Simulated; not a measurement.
(1) Predict a relaxed structure of `[H]/C=C/c1ccc(/C=C/c2ccc(/C=C/c3ccc(/C=C/c4ccc(/C=C/c5ccc(/C=C/c6ccc(/C=C/c7ccccc7)cc6)cc5)cc4)cc3)cc2)cc1`, charge 0, singlet, at r2SCAN-D4/def2-SVP.

## Answers

(1) 
Cartesian coordinates in Å:
```
H 1.587 0.188 23.483
C 1.571 -0.049 22.417
C 0.627 0.470 21.611
C 0.470 0.253 20.172
C 1.321 -0.580 19.416
C 1.130 -0.743 18.050
C 0.083 -0.088 17.361
C -0.052 -0.288 15.926
C -0.975 0.283 15.109
C -1.095 0.111 13.672
C -2.080 0.842 12.972
C -2.217 0.737 11.594
C -1.377 -0.106 10.832
C -1.545 -0.152 9.390
C -0.791 -0.849 8.499
C -0.947 -0.857 7.055
C -0.022 -1.578 6.263
C -0.100 -1.594 4.878
C -1.117 -0.886 4.197
C -1.236 -0.828 2.751
C -0.423 -1.423 1.838
C -0.517 -1.311 0.393
C 0.448 -1.962 -0.413
C 0.442 -1.851 -1.796
C -0.536 -1.077 -2.461
C -0.569 -0.877 -3.899
C 0.303 -1.386 -4.811
C 0.312 -1.139 -6.241
C -0.603 -0.277 -6.896
C -0.527 -0.045 -8.259
C 0.468 -0.660 -9.059
C 0.613 -0.426 -10.485
C -0.154 0.383 -11.263
C 0.021 0.647 -12.681
C 1.059 0.081 -13.462
C 1.200 0.387 -14.805
C 0.314 1.279 -15.457
C 0.437 1.660 -16.855
C 1.435 1.314 -17.707
C 1.571 1.715 -19.103
C 0.611 2.495 -19.786
C 0.801 2.861 -21.116
C 1.953 2.459 -21.807
C 2.912 1.683 -21.150
C 2.722 1.316 -19.817
C -0.732 1.827 -14.683
C -0.872 1.522 -13.335
C 1.370 -1.530 -8.409
C 1.295 -1.762 -7.041
C -1.517 -0.448 -1.657
C -1.511 -0.559 -0.274
C -2.052 -0.179 4.990
C -1.974 -0.163 6.375
C -0.402 -0.855 11.536
C -0.265 -0.750 12.910
C -0.772 0.740 18.121
C -0.580 0.902 19.487
H 2.353 -0.721 22.050
H -0.121 1.139 22.056
H 2.145 -1.106 19.905
H 1.806 -1.394 17.486
H 0.693 -0.963 15.488
H -1.713 0.967 15.547
H -2.741 1.511 13.533
H -2.985 1.324 11.080
H -2.362 0.473 9.010
H 0.040 -1.458 8.874
H 0.781 -2.129 6.762
H 0.646 -2.159 4.312
H -2.070 -0.213 2.390
H 0.413 -2.036 2.195
H 1.226 -2.558 0.075
H 1.218 -2.364 -2.371
H -1.379 -0.228 -4.251
H 1.108 -2.043 -4.459
H -1.381 0.230 -6.318
H -1.249 0.637 -8.717
H 1.449 -0.963 -10.950
H -0.992 0.918 -10.800
H 1.771 -0.609 -13.002
H 2.016 -0.075 -15.368
H -0.365 2.312 -17.221
H 2.250 0.682 -17.335
H -0.298 2.817 -19.270
H 0.043 3.465 -21.624
H 2.098 2.750 -22.851
H 3.814 1.362 -21.678
H 3.477 0.710 -19.306
H -1.438 2.515 -15.159
H -1.688 1.973 -12.760
H 2.150 -2.023 -9.000
H 2.016 -2.436 -6.567
H -2.293 0.151 -2.145
H -2.285 -0.045 0.300
H -2.855 0.373 4.491
H -2.721 0.400 6.940
H 0.261 -1.532 10.991
H 0.501 -1.348 13.410
H -1.598 1.265 17.636
H -1.256 1.552 20.052
```
 This is one stationary point.

Single mean-field runs in def2-SVP are fitted with def2-universal-jkfit.

Timing: the r2SCAN-D4/def2-SVP relaxation behind this (100 atoms in its input) took 88 s of wall time on one NVIDIA H100 GPU, with 4 threads of AMD EPYC 7R13. The command was `dft run in.yaml --threads 4 --pin off --events-out ev --progress --plain --max-ram 46080MiB --backend cuda --devices 0, --max-vram 37GiB`. The host and GPU were shared, so the time is rough. The program was a development build.
